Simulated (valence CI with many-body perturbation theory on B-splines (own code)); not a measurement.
E1 line list for Lr⁸⁸⁺

Method: configuration interaction combined with many-body perturbation theory (CI+MBPT): five valence electrons over a frozen Dirac-Fock core [Ne], radial functions for each j: 11 s, 11 p, 10 d, 8 f, 5 g, 2 h, with the one-electron correlation potential Σ1, the two-electron term Σ2, the three-electron term Σ3, Breit, model QED; selected CI, second order for the rest, scaled by the run's own slope (own B-spline code, finite nucleus).

The last digits are not significant, and no measured levels were compared; by estimate large intervals hold to a few tenths of a per cent, small ones and those within an open d or f shell to about a per cent. Among the levels kept, up to 3600 cm⁻¹ of a level comes from second order outside the variational space, and about a tenth of that is noise between levels of different J, which matters for small intervals.

Lines 151 to 200 of 574 in falling wavelength, among levels below 5009.5 eV, chosen from the strongest by gf and those to the six lowest levels. Wavelengths and rates use the calculated energies. Electric multipoles are in the length gauge, E1 and E2 with the static RPA response of the core. Weak lines are less certain than strong ones. Lines between different terms over intervals too small for the method are left out, as are lines whose strength nearly cancels. The highest levels of a list are the least certain.

Levels are named by their leading jj configuration (3d3/2^4 stands for four electrons in 3d with j = 3/2), which in mixed levels can hold well under half, so a name can repeat and another be missing. Letters in brackets count levels of one name in rising energy.

```csv
λ vac (nm),Upper,Lower,A (s⁻¹),S (a.u.)
1.624,(3s 3p1/2 3p3/2^2 3d5/2) J=3/2 [d],(3s 3p1/2 3p3/2^3) J=1/2,4.76e+11,4.03e-03
1.624,(3s 3p1/2 3p3/2^2 3d5/2) J=7/2 [d],(3s 3p1/2 3p3/2^3) J=5/2,4.68e+11,7.91e-03
1.621,(3s^2 3p1/2 3d5/2^2) J=9/2,(3s^2 3p1/2 3p3/2 3d5/2) J=9/2,9.71e+11,2.04e-02
1.620,(3s 3p1/2 3p3/2^2 3d5/2) J=5/2 [f],(3s 3p1/2 3p3/2^3) J=3/2 [b],2.97e+12,3.74e-02
1.620,(3s 3p1/2^2 3d5/2^2) J=1/2,(3s 3p1/2^2 3p3/2 3d5/2) J=3/2 [b],2.15e+12,9.01e-03
1.619,(3s^2 3p1/2 3d5/2^2) J=1/2,(3s^2 3p1/2 3p3/2 3d5/2) J=3/2 [b],3.15e+12,1.32e-02
1.618,(3s 3p1/2 3p3/2^2 3d5/2) J=7/2 [e],(3s 3p1/2 3p3/2^3) J=5/2,2.78e+12,4.65e-02
1.617,(3s^2 3p1/2 3d5/2^2) J=3/2,(3s^2 3p1/2 3p3/2 3d5/2) J=5/2 [a],5.53e+11,4.61e-03
1.616,(3s^2 3p3/2 3d3/2 3d5/2) J=7/2 [c],(3s^2 3p3/2^2 3d3/2) J=5/2,2.90e+12,4.83e-02
1.616,(3s 3p1/2^2 3d3/2 3d5/2) J=3/2 [a],(3s 3p1/2^2 3p3/2 3d3/2) J=3/2 [a],4.41e+11,3.68e-03
1.614,(3s^2 3p3/2 3d3/2 3d5/2) J=3/2 [c],(3s^2 3p3/2^2 3d3/2) J=1/2,2.08e+12,1.73e-02
1.614,(3s^2 3p1/2 3d3/2 3d5/2) J=7/2 [b],(3s^2 3p1/2 3p3/2 3d3/2) J=5/2 [b],1.89e+12,3.14e-02
1.613,(3s 3p1/2^2 3d5/2^2) J=1/2,(3s 3p1/2^2 3p3/2 3d5/2) J=1/2,1.04e+12,4.32e-03
1.613,(3s^2 3p3/2^2 3d5/2) J=5/2 [b],(3s^2 3p3/2^3) J=3/2,4.23e+12,5.26e-02
1.613,(3s^2 3p1/2 3p3/2 3d5/2) J=5/2 [b],(3s^2 3p1/2 3p3/2^2) J=3/2,3.00e+12,3.73e-02
1.612,(3s 3p1/2 3p3/2^2 3d5/2) J=3/2 [b],(3s 3p1/2 3p3/2^3) J=3/2 [a],9.94e+11,8.22e-03
1.610,(3s 3p1/2 3p3/2^2 3d5/2) J=3/2 [e],(3s 3p1/2 3p3/2^3) J=1/2,2.36e+12,1.95e-02
1.609,(3s^2 3p1/2 3d5/2^2) J=5/2,(3s^2 3p1/2 3p3/2 3d5/2) J=5/2 [a],2.18e+12,2.69e-02
1.609,(3s 3p1/2 3p3/2^2 3d5/2) J=5/2 [e],(3s 3p1/2 3p3/2^3) J=5/2,1.00e+12,1.24e-02
1.606,(3s 3p1/2^2 3d5/2^2) J=5/2,(3s 3p1/2^2 3p3/2 3d5/2) J=5/2,2.16e+12,2.66e-02
1.605,(3s^2 3p1/2 3d5/2^2) J=3/2,(3s^2 3p1/2 3p3/2 3d5/2) J=3/2 [a],2.47e+12,2.02e-02
1.603,(3s^2 3p1/2 3p3/2 3d5/2) J=3/2 [b],(3s^2 3p1/2 3p3/2^2) J=5/2,2.59e+11,2.11e-03
1.602,(3s 3p1/2^2 3d5/2^2) J=3/2,(3s 3p1/2^2 3p3/2 3d5/2) J=3/2 [a],1.41e+12,1.14e-02
1.600,(3s 3p1/2^2 3d3/2 3d5/2) J=7/2 [b],(3s 3p1/2^2 3p3/2 3d3/2) J=7/2,2.24e+11,3.61e-03
1.599,(3s^2 3p3/2 3d3/2 3d5/2) J=3/2 [c],(3s^2 3p3/2^2 3d3/2) J=3/2 [a],7.63e+11,6.17e-03
1.599,(3s 3p1/2^2 3p3/2 3d5/2) J=7/2 [b],(3s 3p1/2^2 3p3/2^2) J=5/2,8.52e+11,1.38e-02
1.598,(3s 3p1/2 3p3/2^2 3d5/2) J=5/2 [c],(3s 3p1/2 3p3/2^3) J=3/2 [a],1.58e+12,1.91e-02
1.597,(3s^2 3p1/2 3d5/2^2) J=7/2,(3s^2 3p1/2 3p3/2 3d5/2) J=7/2 [a],1.07e+12,1.72e-02
1.596,(3s^2 3p3/2 3d3/2 3d5/2) J=5/2 [c],(3s^2 3p3/2^2 3d3/2) J=5/2,7.68e+11,9.25e-03
1.596,(3s 3p1/2^2 3d5/2^2) J=9/2,(3s 3p1/2^2 3p3/2 3d5/2) J=9/2,9.43e+11,1.89e-02
1.591,(3s^2 3p3/2 3d3/2 3d5/2) J=9/2 [b],(3s^2 3p3/2^2 3d3/2) J=7/2,3.24e+12,6.45e-02
1.589,(3s^2 3p3/2 3d3/2 3d5/2) J=5/2 [d],(3s^2 3p3/2^2 3d3/2) J=3/2 [a],3.24e+11,3.85e-03
1.581,(3s 3p1/2^2 3d3/2 3d5/2) J=5/2 [b],(3s 3p1/2^2 3p3/2 3d3/2) J=5/2 [a],4.79e+11,5.61e-03
1.571,(3s^2 3p1/2 3p3/2 3d5/2) J=3/2 [b],(3s^2 3p1/2 3p3/2^2) J=3/2,6.65e+08,5.10e-06
1.564,(3s^2 3p1/2 3p3/2 3d5/2) J=1/2,(3s^2 3p1/2 3p3/2^2) J=3/2,2.41e+11,9.12e-04
1.110,(3s^2 3p1/2 3p3/2^2) J=5/2,(3s^2 3p1/2^2 3d5/2) J=5/2,9.79e+08,3.97e-06
0.8210,(3s^2 3p1/2 3p3/2^2) J=5/2,(3s^2 3p1/2^2 3d3/2) J=3/2,2.07e+10,3.38e-05
0.6994,(3s 3p1/2^2 3p3/2 3d3/2) J=7/2,(3s^2 3p1/2^2 3d5/2) J=5/2,1.33e+11,1.79e-04
0.6908,(3s 3p1/2^2 3p3/2 3d3/2) J=3/2 [b],(3s^2 3p1/2^2 3d5/2) J=5/2,1.49e+10,9.71e-06
0.6898,(3s^2 3p1/2 3d3/2^2) J=5/2,(3s^2 3p1/2^2 3d5/2) J=5/2,1.69e+10,1.64e-05
0.6741,(3s 3p1/2^2 3p3/2 3d3/2) J=5/2 [b],(3s^2 3p1/2^2 3d5/2) J=5/2,9.32e+09,8.46e-06
0.6496,(3s^2 3p1/2 3d3/2^2) J=3/2,(3s^2 3p1/2^2 3d5/2) J=5/2,1.85e+10,1.00e-05
0.5944,(3s 3p1/2 3p3/2^2 3d5/2) J=7/2 [a],(3s^2 3p1/2 3p3/2 3d5/2) J=5/2 [b],3.93e+12,3.26e-03
0.5880,(3s 3p1/2 3p3/2^2 3d5/2) J=7/2 [a],(3s^2 3p1/2 3p3/2 3d5/2) J=5/2 [a],1.57e+12,1.26e-03
0.5876,(3s 3p1/2 3p3/2^2 3d3/2) J=5/2 [b],(3s^2 3p1/2 3p3/2 3d3/2) J=3/2 [c],5.00e+12,3.00e-03
0.5869,(3s 3p1/2 3p3/2^2 3d5/2) J=9/2 [b],(3s^2 3p1/2 3p3/2 3d5/2) J=7/2 [b],4.74e+12,4.73e-03
0.5846,(3s 3p1/2 3p3/2^3) J=3/2 [a],(3s^2 3p1/2 3p3/2^2) J=1/2,6.62e+11,2.61e-04
0.5828,(3s 3p1/2 3p3/2^2 3d3/2) J=1/2 [a],(3s^2 3p1/2 3p3/2 3d3/2) J=1/2 [b],6.43e+12,1.26e-03
0.5823,(3s 3p1/2 3p3/2^2 3d5/2) J=9/2 [a],(3s^2 3p1/2 3p3/2 3d5/2) J=7/2 [a],1.13e+13,1.10e-02
0.5821,(3s 3p1/2 3p3/2^2 3d5/2) J=1/2 [b],(3s^2 3p1/2 3p3/2 3d5/2) J=3/2 [b],8.45e+12,1.65e-03
```

Cost: the run behind this needed 2.5 min (wall time) on one thread of Arm Neoverse V1. The host was shared with other jobs.
